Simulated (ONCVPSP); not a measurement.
**Scattering properties, ONCV potential for carbon**

* Element: C
* Generator: ONCVPSP 4.0.1
* Type: optimised norm-conserving Vanderbilt (ONCV)
* Functional: PBE
* Relativity: scalar-relativistic
* Frozen core: [He]
* Valence charge: 4
* Reference configuration: 2s2 (charge +2)
* Partial waves: 2s: rc 1.00 bohr, ncon 4, nbas 8, qcut 7.2 1/bohr, 2 projectors, debl 1.8 Ha; p scattering state at 0.17 Ha: rc 0.95 bohr, ncon 3, nbas 7, qcut 6.9 1/bohr, 2 projectors, debl 2.3 Ha
* Local potential: polynomial inside 0.65 bohr (lpopt 5, dvloc0 0 Ha)
* Core correction: Teter function, fcfact 5.5, rcfact 1.25

In the p channel the program set the typed energies aside and used 0.050, 2.350 Ha.

The phase is arctan(r·R′/R) of the radial function R(r), unwrapped; energies in Ha, scanned from -3 to 5 Ha. A pole is an energy at which the radial function vanishes at the test radius. The pseudo phase is shifted by a multiple of π to meet the all-electron one at the reference energy, and phase errors are pseudo minus all-electron; the curves can meet again beyond the range given. Levels narrower than the energy grid can be missing from the lists of poles.

Problem. For each channel, where are the poles, and over which energies does the pseudopotential scatter like the atom?

Solution.

| channel | radius (bohr) | reference energy (Ha) | poles, all-electron | poles, pseudo | unbroken range about the reference energy with phases within 0.05 rad | phase error 1 Ha above the reference energy (rad) |
| --- | --- | --- | --- | --- | --- | --- |
| s | 1.01 | -1.48 | 4.97 | 4.79 | the whole range | -0.000 |
| p | 0.96 | 0.05 | 3.33 | 3.33 | the whole range | -0.000 |

Phases in the p channel:

| E (Ha) | all-electron | pseudo |
| --- | --- | --- |
| -2.98 | 0.325 | 0.331 |
| -2.54 | 0.088 | 0.093 |
| -2.10 | -0.185 | -0.182 |
| -1.66 | -0.460 | -0.459 |
| -1.22 | -0.702 | -0.702 |
| -0.78 | -0.896 | -0.896 |
| -0.34 | -1.047 | -1.047 |
| 0.10 | -1.163 | -1.163 |
| 0.54 | -1.254 | -1.254 |
| 0.98 | -1.327 | -1.327 |
| 1.42 | -1.387 | -1.387 |
| 1.86 | -1.438 | -1.438 |
| 2.30 | -1.482 | -1.482 |
| 2.74 | -1.522 | -1.522 |
| 3.18 | -1.559 | -1.559 |
| 3.62 | -1.593 | -1.593 |
| 4.06 | -1.626 | -1.625 |
| 4.50 | -1.659 | -1.658 |
| 4.94 | -1.693 | -1.690 |

The ONCVPSP run behind this took 3 s on one thread (processor not recorded).
